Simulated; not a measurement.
The cluster ReC6⁻. Total charge -1; singlet. Geometry B3LYP-D4/def2-SVPD.

Cartesian coordinates in Å:
```
Re -3.2765 -0.3465 -2.8023
C -1.9086 -0.2027 -1.6318
C 2.0284 0.2148 1.7343
C 0.0625 0.0056 0.0537
C 1.0245 0.1086 0.8764
C 2.9947 0.3184 2.5601
C -0.9250 -0.0982 -0.7903
```

In the def2 sets Re takes a core potential; there is no spin–orbit coupling. At HF/def2-TZVPD the restricted singlet is unstable: a solution with broken spin symmetry lies lower. The restricted singlet is unstable towards broken spin symmetry in Hartree–Fock (as tested in another run); at LDA (SPW92)/def2-TZVPD, PBE-D4/def2-TZVPD, PBE0-D4/def2-TZVPD, r2SCAN0-D4/def2-TZVPD this wasn't settled. At LDA (SPW92)/def2-TZVPD, PBE-D4/def2-TZVPD an occupied level lies above an empty one. Another isomer (singlet) lies 1.84 eV lower at PBE0-D4/def2-TZVPD; other spin states weren't run for this one.

**Question.** Estimate the orbital energies around the gap (eV) with HF/def2-TZVPD, LDA (SPW92)/def2-TZVPD, PBE-D4/def2-TZVPD, PBE0-D4/def2-TZVPD, r2SCAN0-D4/def2-TZVPD.

**Answer.** 
```
orbital  HF/def2-TZVPD  LDA (SPW92)/def2-TZVPD  PBE-D4/def2-TZVPD  PBE0-D4/def2-TZVPD  r2SCAN0-D4/def2-TZVPD
 HOMO−5          -7.54                   -2.85              -2.63               -3.89                  -4.14
 HOMO−4          -6.27                   -2.85              -2.63               -3.59                  -3.76
 HOMO−3          -6.10                   -2.51              -2.46               -3.34                  -3.43
 HOMO−2          -4.74                   -1.86              -1.62               -2.55                  -2.67
 HOMO−1          -4.40                   -0.96              -0.80               -2.35                  -2.62
   HOMO          -3.57                   -0.96              -0.80               -1.54                  -1.66
   LUMO           2.98                   -1.08              -0.81               -0.18                  -0.15
 LUMO+1           3.29                   -1.08              -0.81                0.50                   0.65
 LUMO+2           3.51                    0.46               0.70                1.32                   1.46
 LUMO+3           3.83                    1.06               1.25                1.79                   1.83
 LUMO+4           4.89                    1.06               1.25                1.89                   1.98
 LUMO+5           5.17                    2.42               2.55                3.18                   3.40
```

Time and hardware: 5 timed runs behind this (inputs of 7 atoms) took 14 s to 2.4 min of wall time each (median 63 s), on 4 threads of Arm Neoverse N1. Among them: r2SCAN0-D4/def2-TZVPD single point, 63 s; PBE-D4/def2-TZVPD single point, 1.7 min; PBE0-D4/def2-TZVPD single point, 2.4 min. Launch command: `dft run in.yaml --threads 4 --pin off --events-out ev --progress --plain --max-ram 4787MiB`. This isn't a like-for-like benchmark. The hosts were shared with other jobs. The program was a development build.
